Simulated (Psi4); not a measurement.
The Psi4 input:
```
memory 2 GB

molecule mol {
-1 1
  O     1.202222    0.357989    0.020415
  C    -0.023925    0.670557   -0.012722
  C    -0.969557   -0.665232   -0.009621
  H    -0.422319   -1.620473    0.019993
  H    -1.637080   -0.621627    0.859365
  H    -1.597490   -0.653758   -0.908618
}

set basis def2-tzvp
set reference rhf

energy('lccd')
print_variables()
```

Task: What MP2 correlation energy does LCCD/def2-TZVP (Psi4) give?

Result: -0.6204 Eh

Task: What is the computed nuclear repulsion energy (LCCD/def2-TZVP)?

Result: 60.4173 Eh

Task: What is the computed number of basis functions (LCCD/def2-TZVP)?

Result: 111

Task: Predict the total energy from LCCD/def2-TZVP.

Result: -152.9714 Eh

A gas-phase anion may not be bound at this level; its values then depend on the basis.
